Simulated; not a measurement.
Reactions of `C[Si](O)(F)Cl`.

Gas-phase electronic energies from the program, PBE0-D4/def2-TZVP geometries. CCSD(T)/CBS is the MP2 limit (def2-TZVPP, def2-QZVPP) plus CCSD(T) − MP2 in def2-TZVPP, frozen cores. This one scheme is used for every species. DFT in def2-TZVPP. No spin–orbit coupling; open shells (•) take unrestricted orbitals. For Br, Se outer-core shells are correlated without core-valence functions, which leaves a few kJ/mol of doubt a bond. Scalar relativity is left out up to krypton. Each species was taken in one conformer, which may not be the lowest.

```tsv
reaction	ωB97M-V (eV)
`C[Si](O)(F)Cl` → `CF` + `O[Si]Cl`	4.04
`C[Si](O)(F)Cl` + `C=[CH][AlH][Cl]` → `C=C[Si](C)(O)F` + `[Cl][AlH][Cl]`	-0.47
`C[Si](O)(F)Cl` + `CNBCBr` → `O[Si](F)(Cl)Br` + `CCBNC`	-0.77
`C[Si](O)(F)Cl` → `[CH3]`• + `O[Si](F)Cl`•	4.56
`C[Si](O)(F)Cl` + HBr → `C[Si](O)(Cl)Br` + H–F	0.59
`C[Si](O)(F)Cl` + `CO[CH2][AlH][SiH3]` → `C[Si](O)([SiH3])Cl` + `CO[CH2][AlH][F]`	-0.20
`C[Si](O)(F)Cl` + `[SH][Al]1[SiH2]C[SiH2]1` → `C[Si](O)(S)Cl` + `[F][Al]1[SiH2]C[SiH2]1`	0.27
`C[Si](O)(F)Cl` + `BN[SiH2]CO` → `BN[Si](C)(O)F` + `OC[SiH2]Cl`	-0.11
`C[Si](O)(F)Cl` + H₂Se → `C[Si](F)(Cl)[SeH]` + H₂O	0.61
`C[Si](O)(F)Cl` + `BCBC` → `C[SiH](F)Cl` + `BCB(C)O`	-0.25
```

(1) Give the CCSD(T)/CBS values in the same order. (An estimate is asked.)

Largest T1 diagnostic: 0.014, for `[F][Al]1[SiH2]C[SiH2]1`.

Results:

(1) The program gave: 4.17, -0.50, -0.78, 4.50, 0.53, -0.21, 0.27, -0.11, 0.53, -0.24 eV.

Wall-clock times of runs on species here (2 to 15 atoms): PBE0-D4/def2-TZVPP single point (29 runs), 0.15 to 7.5 s each on 2 to 4 threads, plus one NVIDIA H100 GPU for 2 of the runs; CCSD(T)/def2-TZVPP single point (29 runs), 0.25 s to 18 min each on 2 to 4 threads, plus one NVIDIA H100 GPU for 2 of the runs. They ran on various AMD EPYC and Arm Neoverse processors (where recorded). Some hosts and some GPUs were shared with other jobs. The program was a development build.
